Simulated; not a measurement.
`O[B-]1(O)OC=CC=[O+]1` + `NC(F)[SiH3]` → `O=CNC(F)[SiH3]` + `C=COB(O)O`  (substitution at a C–C bond)

Program: an electronic-structure code. Geometries: PBE0-D4/def2-TZVP. ΔE: electronic, gas phase. CBS: MP2 limit from def2 TZ/QZ plus the TZ coupled-cluster correction, frozen cores. Functionals use def2-TZVPP. B3LYP here is the variant with VWN-RPA as its local correlation; programs differ in this. One conformer a species, not always the lowest.

**Question.** Is it downhill or uphill in electronic energy at CCSD(T)/CBS, and by how much? (An estimate is asked.)

**Answer.** Computed: Downhill: ΔE = -4.7 kcal/mol.

**Question.** What do these levels give: PBE-D4, B3LYP-D4, ωB97M-V, PBE, r2SCAN, B3LYP, HF/def2-TZVPP, MP2/def2-TZVPP, CCSD/def2-TZVPP, MP2/def2-QZVPP, SCS-MP2/def2-QZVPP, MP2/CBS(def2)? (Best estimate.)

**Answer.** The calculation gave: PBE-D4 -1.7, B3LYP-D4 -4.7, ωB97M-V -3.4, PBE -2.9, r2SCAN -1.5, B3LYP -6.6, HF/def2-TZVPP -11.7, MP2/def2-TZVPP -3.5, CCSD/def2-TZVPP -6.1, MP2/def2-QZVPP -3.8, SCS-MP2/def2-QZVPP -6.4, MP2/CBS(def2) -3.9 kcal/mol.

Largest T1 diagnostic among the species: 0.017.

The D4 term adds +1.9 kcal/mol with B3LYP and +1.0 kcal/mol with PBE0; it sums over pairs of atoms, weighted by their polarisabilities, and B3LYP, whose exchange is more repulsive, gets the larger term. In def2-TZVPP, CCSD(T) changes the Hartree–Fock value by +7.4 kcal/mol (the triples alone add +1.8 kcal/mol) and MP2 changes it by +8.2 kcal/mol.

Wall times of runs on species here (10 to 13 atoms): PBE-D4/def2-TZVPP single point (4 runs), 2.4 to 3.4 s each on 2 to 4 threads, plus one NVIDIA H100 GPU for one of the runs; CCSD(T)/def2-TZVPP single point (4 runs), 8 s to 5.6 min each on 2 to 4 threads, plus one NVIDIA H100 GPU for one of the runs. They ran on various AMD EPYC and Arm Neoverse processors. The hosts and some GPUs were shared, and the program was a development build.
